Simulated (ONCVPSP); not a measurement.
**Cutoff test, americium (Am), ONCV**

ONCVPSP 4.0.1 input, shortened (lines: element, Z, core and valence counts, functional; n l f; lmax; l rc ep ncon nbas qcut; lloc lpopt rc5 dvloc0; l nproj debl; icmod fcfact rcfact), LDA (Perdew-Wang 92), scalar-relativistic:

```
  Am 95.00   13    5  -001012      upf
    1    0    2.00
    2    0    2.00
    2    1    6.00
    3    0    2.00
    3    1    6.00
    3    2   10.00
    4    0    2.00
    4    1    6.00
    4    2   10.00
    4    3   14.00
    5    0    2.00
    5    1    6.00
    5    2   10.00
    5    3    6.50
    6    0    2.00
    6    1    6.00
    6    2    0.50
    7    0    2.00
    3
    0    2.45    0.00    3    6    5.50
    1    2.90    0.00    4    8    5.10
    2    2.75    0.00    5    9    3.20
    3    1.75    0.00    4    9   11.20
    4    1    1.15    6.00
    0    2    0.50
    1    1    3.90
    2    2    1.30
    3    2    1.50
    0    0.00    0.00
```

Task: For each optimised wave give the share of its norm inside rc, the residual kinetic energy above qcut (Ha) and the cutoffs (Ha) for errors of 10, 1, 0.1 and 0.01 mHa per electron.

Result:

```csv
wave,norm inside rc,residual KE,10 mHa,1 mHa,0.1 mHa,0.01 mHa
6s,0.980,8.4e-07,6.7,9.6,11.6,13.3
7s,0.108,4.4e-07,3.3,8.8,11.2,13.0
6p,0.959,1.4e-08,4.3,5.7,6.8,7.8
6d,0.413,9.0e-04,3.6,5.1,9.6,29.2
d projector 2,0.144,4.5e-03,4.6,6.1,11.2,27.2
5f,0.806,8.6e-08,37.0,44.0,49.8,54.4
f projector 2,0.064,3.9e-08,32.9,41.4,48.2,53.6
```

The occupied waves need 44 Ha and 50 Ha for 1 and 0.1 mHa. Note: no bound ghost flagged; GHOST(+) flagged for s at 2.86 eV. 1 of 4 tests not solved or not reliable.

Time and hardware: the ONCVPSP run behind this took 9.5 s on one thread (processor not recorded).
